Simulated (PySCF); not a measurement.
PBE against PBE0 for molecules with a metal or metalloid centre: dipole moment.

Values in D, from PySCF. Where two bases are given, the first is that of PBE. PBE0 is a level with its own limits.

```csv
system,basis,PBE,PBE0,PBE − PBE0
B(CCH)(H)(OH) singlet,def2-TZVP,0.92,0.96,-0.04
Se(SiH3)(OSiH3) singlet,def2-TZVP,1.02,1.16,-0.13
Sn(F)3(Me) singlet,def2-TZVP,4.66,4.86,-0.20
[CH3][Ge]([CH3])([CH3])[S][SiH2]N singlet,def2-SVP,2.17,2.20,-0.02
Ge(H)(Br)(OH)2 singlet,def2-TZVP,1.68,1.70,-0.02
Be(NH2)(OSiH3) singlet,def2-TZVP,1.48,1.45,0.03
[OH][Al]([OH])/[CH]=C/[Si](O)(O)O singlet,def2-TZVP,1.83,2.00,-0.17
Zn(F)(OSiH3) singlet,def2-TZVP,0.67,0.73,-0.06
Al(H)(F)(Vi) singlet,def2-TZVP,2.02,2.10,-0.08
F[SiH](F)/C=[CH]/[GeH3] singlet,def2-TZVP,1.92,2.06,-0.14
Te(Cl)(OH) singlet,def2-TZVP,2.16,2.28,-0.12
bis(trichlorosilyl)methane singlet,def2-TZVP,1.30,1.36,-0.06
OB(O)C#C[SiH3] singlet,def2-TZVP,1.43,1.45,-0.02
Sn(F)2(Cl)(Me) singlet,def2-TZVP,4.18,4.35,-0.16
Ga(OMe)(SMe)2 singlet,def2-TZVP,0.89,0.89,0.01
B(Cl)2(OSiH3) singlet,def2-TZVP,1.99,2.06,-0.06
In(CF3)2(H) singlet,def2-TZVP,1.76,2.05,-0.29
Al(H)3(py) singlet,def2-TZVP,6.77,6.92,-0.15
In(F)2(Cl)(OH2) singlet,def2-TZVP,2.89,2.88,0.01
CO[Si](C)(OC)B(O)O singlet,def2-SVP,2.59,2.89,-0.30
Ga(H)2(NHiPr) singlet,def2-TZVP,1.55,1.36,0.18
Si(CCH)2(F)2 singlet,def2-TZVP,2.69,2.85,-0.16
B(F)3(OH2) singlet,def2-TZVP,4.52,4.60,-0.09
Al(F)2(Ph) singlet,def2-TZVP,2.86,2.90,-0.05
```

Q: What do these rows say about the size and sign of the difference from PBE0?

A: The mean difference from PBE0 is -0.09 D (median -0.07) and the mean absolute one 0.11 D (median 0.08); PBE lies above in 4 and below in 20 of 24 cases. It is closest for Ga(OMe)(SMe)2 singlet (0.01), In(F)2(Cl)(OH2) singlet (0.01), Ge(H)(Br)(OH)2 singlet (-0.02) and furthest off for CO[Si](C)(OC)B(O)O singlet (-0.30), In(CF3)2(H) singlet (-0.29), Sn(F)3(Me) singlet (-0.20).
